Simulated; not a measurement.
Species: La II. Configuration: [Kr] 4d10 5p6 5d4 (not the ground configuration).

Method: Dirac Kohn-Sham, PBE, spin-unpolarised, spherical densities, finite nucleus; open shells fill j = l - 1/2 first; Fermi nuclear charge, rms radius 4.855 fm; computed with a radial shooting solver on a logarithmic mesh with Libxc functionals.

Energy parts (eV):
part                      energy
total                 -231139.74
kinetic                247323.69
electron-nucleus      -561760.51
Hartree                 88835.09
exchange-correlation    -5538.01

Orbitals (lengths in bohr, moments of r in powers of bohr; r(max) is where P^2 peaks):
orbital  occ.  eigenvalue (eV)   r(max)      <r^2>
1s1/2       2        -38727.50  0.01607  0.0008538
2s1/2       2        -6171.974  0.09109    0.01356
2p1/2       2        -5821.701  0.06950   0.009960
2p3/2       4        -5408.554  0.07466    0.01123
3s1/2       2        -1328.971   0.2606    0.09283
3p1/2       2        -1181.239   0.2473    0.08768
3p3/2       4        -1100.716   0.2585    0.09531
3d3/2       4        -841.8679   0.2083    0.07845
3d5/2       6        -824.6427   0.2114    0.08062
4s1/2       2        -277.0993   0.6086     0.4821
4p1/2       2        -222.6948   0.6191     0.5162
4p3/2       4        -205.5313   0.6431     0.5576
4d3/2       4        -116.2292   0.6670     0.6674
4d5/2       6        -113.2354   0.6748     0.6839
5p1/2       2         -31.8328    1.521      3.295
5p3/2       4         -29.1518    1.584      3.589
5d3/2       4          -9.2627    2.068      7.705
5d5/2       0          -9.0090    2.098      7.960

The highest occupied level is 5d3/2 at -9.263 eV. The density falls to 0.001 e/bohr^3 at r = 4.52 bohr. Summed over all electrons, <r^2> = 64.40 bohr^2, which gives a Langevin (diamagnetic) susceptibility term of -51 x 10^-6 cm^3/mol. The electron density at the nucleus is 3.514e+05 e/bohr^3.

Time and hardware: the calculation behind this took 0.11 s of wall time on one thread (processor not recorded).
